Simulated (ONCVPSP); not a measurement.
## Before and after: ONCV potential for plutonium

ONCVPSP 4.0.1 input, shortened (lines: element, Z, core and valence counts, functional; n l f; lmax; l rc ep ncon nbas qcut; lloc lpopt rc5 dvloc0; l nproj debl; icmod fcfact rcfact), PBE, scalar-relativistic:

```
  Pu 94.00   13    5        4      upf
    1    0    2.00
    2    0    2.00
    2    1    6.00
    3    0    2.00
    3    1    6.00
    3    2   10.00
    4    0    2.00
    4    1    6.00
    4    2   10.00
    4    3   14.00
    5    0    2.00
    5    1    6.00
    5    2   10.00
    5    3    5.00
    6    0    2.00
    6    1    6.00
    6    2    1.00
    7    0    2.00
    3
    0    2.70    0.00    3    8    5.70
    1    1.65    0.00    4    7    5.10
    2    4.00    0.00    3    7    4.60
    3    1.15    0.00    4    7   11.10
    4    4    0.90    4.00
    0    2    1.50
    1    2    3.90
    2    2    3.60
    3    2    3.90
    3    2.00    1.15
```

Change: all radii but the core radius scaled by about 1.27 (s 3.42, p 2.08, d 5.06, f 1.46 bohr); local potential polynomial inside 1.14 bohr (lpopt 4, dvloc0 4 Ha).

Cutoffs: the cutoffs (Ha) at which the residual kinetic energy of the hardest occupied pseudo-wave falls to 1 and 0.1 mHa per electron; they do not see the model core or the augmentation charge, which bear on the density cutoff. Errors are all-electron minus pseudo energies relative to the spin-unpolarised reference configuration.

Task: What does the change do?

Result: The potential gets softer (60 Ha and 132 Ha → 50 Ha and 56 Ha); both files keep a bound ghost (s); the lowest positive-energy flag moves from p at 12.2 eV to d at 51.6 eV; the number of tests with a reliable result goes from 3 to 1. A larger radius leaves more room for a smooth pseudo-wave, so fewer plane waves are needed.

```tsv
quantity	base	changed
cutoff, loose	60 Ha	50 Ha
cutoff, tight	132 Ha	56 Ha
loose cutoff by channel	s 8.6 Ha, p 22 Ha, d 5.0 Ha, f 60 Ha	s 5.3 Ha, p 11 Ha, d 4.0 Ha, f 50 Ha
bound ghosts	s	s
GHOST(+) flags under 300 eV	p at 12.2 eV, d at 94.8 eV	d at 51.6 eV, p at 147.5 eV
tests with a reliable result	3 of 4	1 of 4
error for 5f6 6s2 6p6 6d0 7s0, meV [ΔE 16.22 eV]	-76	-72
rms error of d²Exc/dni dnj with the model core, mHa	3.25	3.44
```

 A true bound ghost makes a file unfit for plane-wave use even where its test errors are small: the radial tests pick states by their node count and pass the ghost by.

Of two timed runs behind this, the shorter needed 5.8 s of wall time and the longer 8.4 s, on one thread (processor not recorded).
